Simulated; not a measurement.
Calculated with an electronic-structure code (gas phase, PBE0-D4/def2-TZVP geometries, no zero-point term in ΔE). CCSD(T)/CBS is the MP2 limit (def2-TZVPP, def2-QZVPP) plus CCSD(T) − MP2 in def2-TZVPP, frozen cores. This one scheme is used for every species. Functionals use def2-TZVPP. For Ti outer-core shells are correlated without core-valence functions, which leaves a few kJ/mol of doubt a bond. Scalar relativity is left out up to krypton. One conformer a species, not always the lowest.

`C#[C][Ti]([OH])([F])[F]` + NH₃ → `[NH2][Ti]([OH])([F])[F]` + `C#C`  (ligand exchange at a Ti–C bond)

```json
{"species": "`C#[C][Ti]([OH])([F])[F]`", "PBE0-D4 energy (Eh)": "-1201.52477"}
{"species": "NH₃", "PBE0-D4 energy (Eh)": "-56.51608"}
{"species": "`[NH2][Ti]([OH])([F])[F]`", "PBE0-D4 energy (Eh)": "-1180.79833"}
{"species": "`C#C`", "PBE0-D4 energy (Eh)": "-77.25790"}
```

(1) Work out ΔE.

(2) What do rigid-rotor, harmonic-oscillator terms from PBE0-D4/def2-TZVP frequencies (298.15 K, 1 bar) make of the CCSD(T)/CBS value? (Estimate.)

Largest T1 diagnostic among the species: 0.024, so the coupled-cluster value is less sure than usual.

Results:

(1) ΔE = (-1180.79833) + (-77.25790) − (-1201.52477) − (-56.51608) = -0.01538 Eh = -9.7 kcal/mol. CCSD(T)/CBS gives -10.1 kcal/mol.

(2) The calculation gave: ΔZPE = -0.8 kcal/mol, ΔH = -11.2 kcal/mol, ΔS = -6 J/(mol·K), ΔG = -10.8 kcal/mol.

From BLYP to BHLYP (50 % exact exchange), in def2-TZVPP and without D4, ΔE moves by −1.1 kcal/mol. At CCSD(T), def2-SVP lies +1.1 kcal/mol from the extrapolated value and def2-TZVPP +1.0 kcal/mol. Leaving LDA and LC-ωPBE aside and taking each functional with its dispersion term where it has one, the values, not all of them listed here, spread over 3.4 kcal/mol, from CAM-B3LYP-D4 to B97M-V. LDA lies −2.2 kcal/mol from PBE without D4.

Wall-clock times of runs on species here (4 to 8 atoms): LC-wPBE/def2-TZVPP single point, 0.75 s on 2 threads; B3LYP-D4/def2-TZVPP single point (4 runs), 0.45 to 5.5 s each on 2 to 4 threads; CCSD(T)/def2-QZVPP single point (2 runs), 10 s each on 2 threads; CCSD(T)/def2-TZVPP single point (4 runs), 1.1 s to 5.1 min each on 2 to 4 threads. They ran on AMD EPYC 7R13 or Arm Neoverse V2 (where recorded). Some hosts were shared, and the program was a development build.
